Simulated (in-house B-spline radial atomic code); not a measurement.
Radial electron density of Ac LXXV (Ac74+), [Ne] 3s2 3p3. Computed with an all-electron radial atomic-structure program (B-spline basis): scalar-relativistic (X2C) BP86, spin-polarised, spherical fractional occupations, Fermi nucleus of rms radius 5.66974 fm.

One-electron X2C: radii and densities carry no picture-change correction, so inner-shell <1/r> comes out high (for 1s by about 2 % at Z = 33, 5 % at 54, 10 % at 75, 30 % at 118) and <r> low.

Columns: r (bohr), 4πr²n(r) (electrons per bohr), bar.

```
0.000225    5.212 ##
0.000265    6.435 ##
0.000312     7.91 ##
0.000368     9.71 ###
0.000433    11.85 ###
0.000511    14.46 ####
0.000602    17.56 #####
0.000709    21.25 ######
0.000836    25.65 #######
0.000985    30.81 #########
 0.00116    36.82 ###########
 0.00137    43.89 #############
 0.00161    51.71 ###############
  0.0019    60.73 ##################
 0.00224    70.62 ####################
 0.00264    81.25 #######################
 0.00311     92.3 ###########################
 0.00366    103.3 ##############################
 0.00432    113.9 #################################
 0.00509    122.9 ####################################
   0.006    129.8 ######################################
 0.00707    133.6 #######################################
 0.00833    133.6 #######################################
 0.00981    129.9 ######################################
  0.0116    122.9 ####################################
  0.0136    114.8 #################################
  0.0161    107.4 ###############################
  0.0189    104.5 ##############################
  0.0223    108.2 ###############################
  0.0263    119.2 ##################################
   0.031    134.6 #######################################
  0.0365    148.1 ###########################################
   0.043    152.2 ############################################
  0.0507    141.2 #########################################
  0.0597      116 ##################################
  0.0704    84.83 #########################
   0.083    59.91 #################
  0.0978    48.59 ##############
   0.115    47.75 ##############
   0.136    47.04 ##############
    0.16    38.85 ###########
   0.189    24.39 #######
   0.222    11.47 ###
   0.262    3.691 #
   0.309   0.7931 
   0.364   0.1082 
   0.429 0.008565 
   0.505 0.0003706
```

On this grid the curve has 2 maxima, near 0.00833, 0.043 bohr.

The 3p up radial function P(r) = rR(r), positive near the nucleus:

| r (bohr) | P |
| --- | --- |
| 0.000225 | 0.004135 |
| 0.000312 | 0.006383 |
| 0.000433 | 0.009838 |
| 0.000602 | 0.01528 |
| 0.000836 | 0.0239 |
| 0.00116 | 0.0377 |
| 0.00161 | 0.05999 |
| 0.00224 | 0.09637 |
| 0.00311 | 0.1547 |
| 0.00432 | 0.2477 |
| 0.006 | 0.3924 |
| 0.00833 | 0.6085 |
| 0.0116 | 0.9141 |
| 0.0161 | 1.292 |
| 0.0223 | 1.666 |
| 0.031 | 1.852 |
| 0.043 | 1.538 |
| 0.0597 | 0.45 |
| 0.083 | -1.262 |
| 0.115 | -2.676 |
| 0.16 | -2.728 |
| 0.222 | -1.528 |
| 0.309 | -0.4169 |
| 0.429 | -0.04535 |

Cost: the run behind this needed 0.2 s on one thread (processor not recorded).
